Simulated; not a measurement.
Pu LXXVI, 19 electrons, occupied as [Ne] 3s1 3p6 3d2 (not the ground configuration).

Calculated with a radial shooting solver on a logarithmic mesh with Libxc functionals: scalar-relativistic Kohn-Sham, LDA (Slater exchange, Perdew-Zunger correlation), spin-polarised, spherical densities, point nucleus; open shells are filled with parallel spins first (spin-orbit coupling, left out, can overturn this in heavy ions).

Energy parts (eV):
| part | energy |
|---|---|
| total | -616836.00 |
| kinetic | 761920.08 |
| electron-nucleus | -1431203.95 |
| Hartree | 58899.08 |
| exchange-correlation | -6451.21 |

Orbitals (lengths in bohr, moments of r in powers of bohr; <r^-3> diverges for s and p1/2; r(90%) holds 90 % of the orbital's charge):
orbital  occ.  eigenvalue (eV)  <r^-3>  r(90%)      <r^2>
1s up       1        -128794.0       -  0.0245  0.0002457
1s down     1        -128786.3       -  0.0245  0.0002457
2s up       1        -29349.39       -  0.0860   0.003612
2s down     1        -29329.84       -  0.0860   0.003610
2p up       3        -25305.16   52890  0.0842   0.003252
2p down     3        -25287.72   52950  0.0842   0.003249
3s up       1        -11438.27       -   0.199    0.02113
3s down     0        -11408.18       -   0.199    0.02117
3p up       3        -10284.56   14880   0.205    0.02212
3p down     3        -10255.57   14840   0.206    0.02217
3d up       2        -9485.741    1664   0.188    0.01763
3d down     0        -9453.561    1663   0.189    0.01767

The highest occupied level is 3d up at -9485.7 eV. The configuration is held as typed, so some empty levels lie below it. The density falls to 0.001 e/bohr^3 at r = 0.46 bohr. Summed over all electrons, <r^2> = 0.2165 bohr^2, which gives a Langevin (diamagnetic) susceptibility term of -0.171 x 10^-6 cm^3/mol.

Run time: the run behind this needed 0.12 s (wall time) on one thread (processor not recorded).
